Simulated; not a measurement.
`C[SiH]1CC1`. The species carries charge 0 and has multiplicity 1.

Z-matrix (Å, degrees):
```
C
Si 1 1.862
H 1 1.092 2 111.2
H 1 1.092 2 111.2 3 120.5
H 1 1.092 2 109.9 3 -119.7
C 2 1.844 1 120.7 3 149.0
C 2 1.844 1 120.7 3 90.4
H 2 1.481 1 115.0 3 -60.3
H 6 1.085 2 120.0 1 147.0
H 6 1.086 2 119.5 1 0.8
H 7 1.085 2 120.0 1 -147.1
H 7 1.086 2 119.5 1 -0.9
```

List the harmonic frequencies (cm⁻¹, unscaled) at PBE0-D4/def2-TZVP. (Best estimate.)

The program gave: 143, 195, 198, 480, 604, 633, 695, 730, 736, 762, 814, 870, 912, 956, 1014, 1020, 1195, 1278, 1416, 1431, 1446, 1453, 2245, 3053, 3128, 3132, 3136, 3142, 3200, 3216.

Is this a minimum?

Yes, all 30 modes are real.

Give the ideal-gas thermochemistry at 298.15 K and 1 bar (rigid rotor, harmonic oscillator; point group Cs, symmetry number 1).

Zero-point energy 258.6 kJ/mol; H(298) − E = 276.6 kJ/mol; entropy 311.2 J/(mol·K), of which translation 162.2, rotation 104.5, vibration 44.5; G(298) − E = 183.8 kJ/mol.

Rotational constants (cm⁻¹)?

0.3984, 0.1324, 0.1299.

Wall times of runs on this molecule (12 atoms): PBE0-D4/def2-TZVP relaxation, 24 s; PBE0-D4/def2-TZVP vibrational analysis, 3 min. They ran on 2 threads of Arm Neoverse V2. The hosts were shared with other jobs. The program was a development build.
